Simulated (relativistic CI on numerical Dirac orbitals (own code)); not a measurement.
What each ingredient does to the levels of Fr⁵¹⁺

Base calculation: Dirac-Coulomb-Breit CI, KLI orbitals optimised for each configuration, model QED, unscaled Slater integrals.

CI space (outside the closed core [Ar] 3d10): 4s²4p⁶, 4s²4p⁵4d, 4s²4p⁵4f, 4s4p⁶4d, 4s4p⁶4f, 4p⁶4d4f, 4s²4p⁵5s, 4s²4p⁵5p, 4s²4p⁵5d, 4s4p⁶5s, 4s²4p⁵5f, 4s4p⁶5p, 4s²4p⁵5g, 4s4p⁶5d, 4p⁶4f5s, 4s4p⁶5f, 4s²4p⁵6s, 4s²4p⁵6p, 4s4p⁶5g, 4s²4p⁵6d, 4s²4p⁵6f, 4p⁶4d², 4p⁵4d³, 4p⁵4d²4f, 4p⁵4d²5s, 4p⁵4d²5p, 4p⁶4f², 4p⁵4d4f², 4p⁵4f³, 4p⁵4f²5s, 4p⁵4f²5p, 4p⁶4d5s, 4p⁵4d4f5s, 4p⁵4d5s², 4p⁵4d5s5p. Double excitations out of closed p, d and f shells are left out; levels of such configurations are missing from the list, as are those of other unlisted configurations, and high levels can miss mixing partners. These lack a partner that the ground configuration has and come out too high: 4s²4p⁵5d, 4s²4p⁵5f, 4s²4p⁵5g, 4s²4p⁵6s, 4s²4p⁵6p.

Variants: (1) Breit term removed; (2) QED terms removed. Shifts of the energy above 4s²4p⁶ ¹S0, in eV, for the lowest level and the first level of each name with at least 55 % of one term (blank where a level changes its place among those of its configuration and J or its character, or is not in the variant):

```csv
Level,Base,Δ(1),Δ(2)
4s²4p⁶ ¹S0,0.000,0.000,0.000
4s²4p⁵4d ³P°0,195.292,+0.587,+0.491
4s²4p⁵4d ³P°1,202.208,+0.721,+0.487
4s²4p⁵4d ³F°3,204.933,+0.801,+0.492
4s²4p⁵4d ³F°4,246.104,+1.697,+0.386
4s²4p⁵4d ³D°3,256.319,+1.582,+0.385
4s²4p⁵4d ³F°2,423.889,+2.995,+0.368
4s²4p⁵4f ³D1,485.782,+2.057,+0.570
4s²4p⁵4f ³D2,493.312,+2.246,+0.531
4s²4p⁵4f ³G4,495.583,+2.318,+0.485
4s²4p⁵4f ³G5,505.679,+2.902,+0.439
4s²4p⁵4f ³F4,514.525,+2.783,+0.439
4s²4p⁵4f ¹D2,516.159,+2.614,+0.458
4s4p⁶4d ³D1,581.687,+0.962,+2.689
```

At this charge energies of transitions that change n are usually good to better than 1 %, and those within a shell (Δn = 0) to a few per cent.

Ionisation energy from the two ground configurations alone: base 3048.64 eV; Breit term removed 3051.81 eV. The NIST ASD value (theoretical) is 3049 eV.

LS names give the leading component of a level, which can be under half, so a name can repeat, a term be missing and a line seem to break the LS rules.

Cost: 3 timed runs behind this took 1.6 to 2.8 s of wall time each, on one thread of Intel Xeon 6975P-C (Granite Rapids). The hosts were shared with other jobs.
